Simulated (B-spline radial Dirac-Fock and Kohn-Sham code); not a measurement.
# EELS cross sections of the Og O7 edge

System: neutral oganesson in the configuration [Rn] 5f14 6d10 7s2 7p6 (predicted ground configuration). Level of theory: the first Born approximation with generalised oscillator strengths from a Dirac-Hartree-Slater potential (longitudinal and transverse terms; continuum final states only, so no white lines or fine structure); a radial atomic solver. The edge is taken at 161.8 eV (orbital energy of the model).

Input of the calculation (task.json; shells as n, l, electrons):

```json
{"items": [{
  "Z": 118,
  "q": 0,
  "cfg": [[1, 0, 2], [2, 0, 2], [2, 1, 6], [3, 0, 2], [3, 1, 6], [3, 2, 10], [4, 0, 2], [4, 1, 6], [4, 2, 10], [4, 3, 14], [5, 0, 2], [5, 1, 6], [5, 2, 10], [5, 3, 14], [6, 0, 2], [6, 1, 6], [6, 2, 10], [7, 0, 2], [7, 1, 6]],
  "A": 295,
  "rrms": 6.1352,
  "do": "eels",
  "beams": [[60, 10], [60, 50], [60, 100], [80, 5], [80, 10], [100, 5], [100, 20], [100, 50], [100, 100], [120, 20], [120, 100], [200, 10], [200, 20], [300, 100]]
}]}
```

Command: `python xray2_run.py task.json out`

Edge shape dσ/dE in barn per eV:

```
E − edge (eV)  80 kV, 10 mrad  100 kV, 100 mrad  200 kV, 10 mrad
            1            91.6               115             65.9
            3             109               146             79.7
            6             127               229              100
           10             140               317              118
           15             144               277              116
           20             228               358              174
           30            1550              1960             1130
           40            8760             11100             6450
           50            3760              4960             2800
           65            1160              1660              885
           80             546               855              425
          100             234               428              188
          125            89.2               214             75.3
          150            36.7               128             33.4
          200            13.0              77.7             13.5
          250            13.4              70.6             13.4
          300            15.0              68.3             14.7
```

For the first setting the maximum lies 40 eV above the edge, a delayed edge: the centrifugal barrier keeps slow electrons of high angular momentum away from the core. The intensity 300 eV above the edge is 0.17 % of the maximum.
